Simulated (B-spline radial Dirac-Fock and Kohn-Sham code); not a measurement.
Core-level shifts of uranium with charge state

These are calculated numbers from a radial finite-basis atomic code; the model is Dirac-Fock ΔSCF + Breit + QED. Each ion is free and in its tabulated ground configuration. Correlation energy is missing from these numbers.

Reference: U⁶²⁺, [Ar] 3d10 4s2, with 2s 25606.9 eV, 2p1/2 24808.9 eV, 2p3/2 21006.5 eV, 3s 9177.4 eV, 3p1/2 8825.1 eV. Shifts from it, in eV (a dash: the subshell is empty, belongs to an open shell averaged over j, or its hole state is left out as unreliable):

| ion | configuration | 2s | 2p1/2 | 2p3/2 | 3s | 3p1/2 |
| --- | --- | --- | --- | --- | --- | --- |
| U⁶³⁺ | [Ar] 3d10 4s1 | +111.7 | +117.6 | +115.3 | – | +102.7 |
| U⁶⁴⁺ | [Ar] 3d10 | +227.9 | +236.0 | +231.5 | +198.2 | +206.0 |
| U⁶⁵⁺ | [Ar] 3d9 | +440.7 | +451.9 | +443.9 | +359.3 | +370.4 |
| U⁶⁶⁺ | [Ar] 3d8 | +655.8 | +670.1 | +658.5 | +521.7 | +536.1 |
| U⁶⁷⁺ | [Ar] 3d7 | +872.9 | +890.5 | +875.1 | +685.2 | +703.1 |
| U⁶⁸⁺ | [Ar] 3d6 | +1092.2 | +1113.2 | +1094.0 | +850.1 | +871.6 |
| U⁶⁹⁺ | [Ar] 3d5 | ? | ? | ? | ? | ? |
| U⁷⁰⁺ | [Ar] 3d4 | +1537.3 | +1565.3 | +1538.1 | +1183.5 | +1212.5 |
| U⁷¹⁺ | [Ar] 3d3 | +1763.0 | +1794.8 | +1763.4 | +1352.0 | +1385.0 |

Question: Give the missing shifts for U⁶⁹⁺.

Answer: 2s +1313.7, 2p1/2 +1338.1, 2p3/2 +1315.0, 3s +1016.1, 3p1/2 +1041.4 (eV).
